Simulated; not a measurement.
Results of a calculation; reference values are marked as such.
Hg, configuration [Hg].

Level of theory: non-relativistic Kohn-Sham, RPBE, spin-unpolarised, spherical densities, point nucleus; relativity is left out, which matters for an element this heavy (a radial shooting solver on a logarithmic mesh with Libxc functionals).

Energy parts (hartree):
part                       energy
total                 -18413.1499
kinetic                18408.7268
electron-nucleus      -43848.3283
Hartree                 7375.7373
exchange-correlation    -349.2856

Orbitals (lengths in bohr, moments of r in powers of bohr; <r^-3> diverges for s and p1/2):
orbital  occ.  eigenvalue (hartree)      <r>      <r^2>  <r^-3>
1s          2             -2757.007  0.01892  0.0004784       -
2s          2             -461.5352  0.07966   0.007435       -
2p          6             -443.9389  0.06730   0.005483   18140
3s          2             -108.6521   0.2008    0.04593       -
3p          6             -100.3373   0.1912    0.04225    3964
3d         10             -84.83663   0.1669    0.03250   707.6
4s          2             -23.26560   0.4411     0.2190       -
4p          6             -19.65766   0.4447     0.2243   940.9
4d         10             -13.01897   0.4514     0.2350   148.9
4f         14              -4.09094   0.4714     0.2668   32.95
5s          2              -3.41545    1.001      1.124       -
5p          6              -2.25402    1.085      1.330   162.2
5d         10              -0.44486    1.457      2.516   15.09
6s          2              -0.19034    3.129      11.33       -
6p          0              -0.04749    4.769      27.22   5.262

The highest occupied level is 6s at -5.179 eV. The electron density at the nucleus is 3.677e+05 e/bohr^3. Virial ratio -V/T = 2.00024. Summed over all electrons, <r^2> = 66.63 bohr^2, which gives a Langevin (diamagnetic) susceptibility term of -52.8 x 10^-6 cm^3/mol. The density falls to 0.001 e/bohr^3 at r = 4.54 bohr. For comparison, the ionisation energy in NIST's Atomic Spectra Database is 10.438 eV (measured). In exact Kohn-Sham theory the highest level is minus the ionisation energy, but local and semilocal functionals leave it too shallow, through self-interaction and a potential that decays too fast; potentials with the right tail come closer.

Time and hardware: the run behind this needed 0.19 s (wall time) on one thread (processor not recorded).
